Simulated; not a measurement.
The protactinium ion Pa84+, configuration [He] 2s2 2p3. All-electron calculation, Dirac Kohn-Sham, LB94 model potential, spin-unpolarised, spherical densities, finite nucleus; open shells fill j = l - 1/2 first; Fermi nuclear charge, rms radius 5.6995 fm. Program: a radial shooting solver on a logarithmic mesh with Libxc functionals.

Normalised radial functions P(r) = r R(r) (large component), r in bohr:

r	1s1/2	2s1/2	2p1/2
0.0008769	2.5339	1.0504	0.1665
0.001063	2.8791	1.1890	0.1989
0.001277	3.2425	1.3330	0.2365
0.001535	3.6370	1.4866	0.2822
0.001845	4.0598	1.6475	0.3379
0.002236	4.5255	1.8186	0.4096
0.002688	4.9865	1.9797	0.4945
0.00323	5.4490	2.1290	0.5990
0.003914	5.9141	2.2597	0.7341
0.004705	6.3190	2.3448	0.8939
0.005656	6.6548	2.3707	1.0892
0.006853	6.8951	2.3095	1.3371
0.008237	6.9825	2.1394	1.6220
0.009901	6.8948	1.8333	1.9561
0.0119	6.6050	1.3686	2.3377
0.01442	6.0745	0.7014	2.7770
0.01733	5.3598	-0.1064	3.2179
0.02083	4.4854	-1.0440	3.6455
0.02525	3.4800	-2.0847	4.0273
0.03035	2.5231	-3.0304	4.2713
0.03648	1.6680	-3.7893	4.3337
0.0442	0.9621	-4.2363	4.1520
0.05312	0.4953	-4.2356	3.7234
0.06386	0.2170	-3.8035	3.0798
0.07676	0.0784	-3.0368	2.3097
0.093	0.0211	-2.0821	1.5072
0.1118	0.0045	-1.2369	0.8644
0.1344	0.0007	-0.6116	0.4167
0.1628	0.0001	-0.2325	0.1555
0.1957	0.0000	-0.0705	0.0467

1s1/2: eigenvalue -123233 eV, 0 radial nodes, <r> = 0.0138 bohr, 90 % of the charge inside 0.0256 bohr. 2s1/2: eigenvalue -30271 eV, 1 radial node at r = 0.0169 bohr, <r> = 0.0561 bohr, 90 % of the charge inside 0.0884 bohr. 2p1/2: eigenvalue -29819 eV, 0 radial nodes, <r> = 0.0452 bohr, 90 % of the charge inside 0.0762 bohr.

Timing: the calculation behind this took 0.04 s (wall time) on one thread (processor not recorded).
